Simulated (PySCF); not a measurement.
B(NMe2Et)H3, C₄H₁₄BN.
Bonds: B1–N2, N2–C3, N2–C4, N2–C5, C5–C6. Hydrogens: H18, H19, H20 on B1; H7, H8, H9 on C3; H10, H11, H12 on C4; H13, H14 on C5; H15, H16, H17 on C6.

The closed-shell ground state was solved at several levels (PySCF, density fitting, gas phase, non-relativistic). Geometry: PBE0-D3(BJ)/def2-SVP, one conformer, isolated molecule.

| level | basis functions | HOMO (eV) | LUMO (eV) | gap (eV) | dipole (D) |
| --- | --- | --- | --- | --- | --- |
| B3LYP/pcJ-1 | 302 | -7.37 | 0.66 | 8.03 | 5.03 |
| KT2/pcSseg-1 | 172 | -6.29 | -0.01 | 6.28 | 4.89 |
| wB97X-D/def2-SVPD | 232 | -9.49 | 2.01 | 11.50 | 4.91 |

**Question.** What might PBE0/pcSseg-1 (172 basis functions) give for the same quantities?

**Answer.** HOMO -7.54 eV, LUMO 0.94 eV, gap 8.48 eV, dipole 5.08 D.

**Question.** Over all these levels, which gives the widest orbital gap and which the narrowest?

**Answer.** wB97X-D/def2-SVPD (range-separated hybrid) has the widest, 11.50 eV, and KT2/pcSseg-1 (GGA) the narrowest, 6.28 eV. Functional and basis both differ between the two, so the spread mixes both effects.

**Question.** How far do the dipole and the HOMO energy spread over the levels?

**Answer.** The dipole runs from 4.89 to 5.08 D (mean 4.98 D) and the HOMO from -9.49 to -6.29 eV.

Wall time of the runs with 20 atoms in the input: PBE0/pcSseg-1 NMR shielding, 65 s; KT2/pcSseg-1 NMR shielding, 81 s; TDDFT wB97X-D/def2-SVPD, 1.9 min; B3LYP/pcJ-1 indirect spin-spin coupling, 2.5 min. They ran on one thread of AMD EPYC. The times give a sense of scale, and aren't a controlled comparison. The hosts were shared, so the times are rough.
